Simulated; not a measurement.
Values are calculated unless marked as measured or tabulated.
Coulomb parameter of the 5f shell of the curium ion Cm3+ in the model configuration [Rn] 5f6 7s1, as a second difference U = [E(n + 0.25) + E(n - 0.25) - 2 E(n)] / (0.25)^2 with all orbitals relaxed. "Bare": the charge of the atom changes with n. "Screened": the 7s shell takes up the change at fixed total charge, which measures U(5f,5f) + U(7s,7s) - 2 U(5f,7s). Code: a radial shooting solver on a logarithmic mesh with Libxc functionals. Model: scalar-relativistic Kohn-Sham, PBEsol, spin-unpolarised, spherical densities, point nucleus.

case                 configuration  E - E(n) (eV)
start                 [Rn] 5f6 7s1          0.000
bare +0.25         [Rn] 5f6.25 7s1         -8.765
bare -0.25         [Rn] 5f5.75 7s1          9.724
screened +0.25  [Rn] 5f6.25 7s0.75         -2.807
screened -0.25  [Rn] 5f5.75 7s1.25          3.077

U(bare) = 15.342 eV, U(screened by 7s) = 4.334 eV, against the Slater integral F0(5f,5f) = 21.416 eV with frozen orbitals.

Time and hardware: 5 timed runs behind this took 0.15 to 0.16 s of wall time each (median 0.16 s), on one thread (processor not recorded).
